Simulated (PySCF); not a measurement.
**Steps of a relaxation of [Lu(NC)2]+**

[Lu(NC)2]+ (singlet in the valence; each metal's 4f electrons, 14 of them, lie in its core potential, out of spins and levels). PySCF 2.14.0, RKS PBE0, Lu lcecp-1-SVP with ECP60, N def2-SVP, C def2-SVP; non-relativistic Hamiltonian with scalar-relativistic core potentials where named; density fitting; no spin-orbit coupling. Origin of the start: template. Columns: position (Å) and force (eV/Å). Energies are counted from the last step; some of the 14 steps are shown. Forces carry noise of the integration grid, about 0.01 to 0.03 eV/Å.

Run from Python with OMP_NUM_THREADS=2. Where DIIS fails, smearing, a level shift and second-order steps follow.
It took 32 s on 2 threads of Arm Neoverse V2, on a shared host, from the converged density of the start.

```xyz
5
step 0  E = 0.806 eV
Lu    0.0000    0.0000   -0.2638     0.00    0.00    2.31
N     2.0755    0.0000    0.6650    -4.17    0.00   -1.79
C     3.1525    0.0000    1.1471     1.44    0.00    0.63
N    -2.0755    0.0000    0.6650     4.17    0.00   -1.79
C    -3.1525    0.0000    1.1471    -1.44    0.00    0.63
```

```xyz
5
step 4  E = 0.045 eV
Lu    0.0000    0.0000   -0.2929     0.00    0.00    0.06
N     1.8474    0.0000    0.6603    -0.42    0.00   -0.07
C     2.9313    0.0000    1.1663     0.06    0.00    0.04
N    -1.8474    0.0000    0.6603     0.42    0.00   -0.07
C    -2.9313    0.0000    1.1663    -0.06    0.00    0.04
```

```xyz
5
step 9  E = 0.002 eV
Lu    0.0000    0.0000   -0.4838     0.00    0.00   -0.02
N     1.7082    0.0000    0.6503     0.15    0.00    0.05
C     2.7327    0.0000    1.2717    -0.10    0.00   -0.04
N    -1.7082    0.0000    0.6503    -0.15    0.00    0.05
C    -2.7327    0.0000    1.2717     0.10    0.00   -0.04
```

Task: Where does the relaxation end?

Result: It converges at step 13 in C2v:
```xyz
5
step 13  E = 0
Lu    0.0000    0.0000   -0.4997
N     1.7144    0.0000    0.6297
C     2.7062    0.0000    1.3003
N    -1.7144    0.0000    0.6297
C    -2.7062    0.0000    1.3003
```

Task: How did the contacts change?

Result: 
```tsv
contact	start (Å)	end (Å)
Lu1–N2 (NC)	2.274	2.053
Lu1–N4 (NC)	2.274	2.053
```


An lcecp potential fixes the number of 4f electrons, so in runs with it no electron can move into or out of that shell.
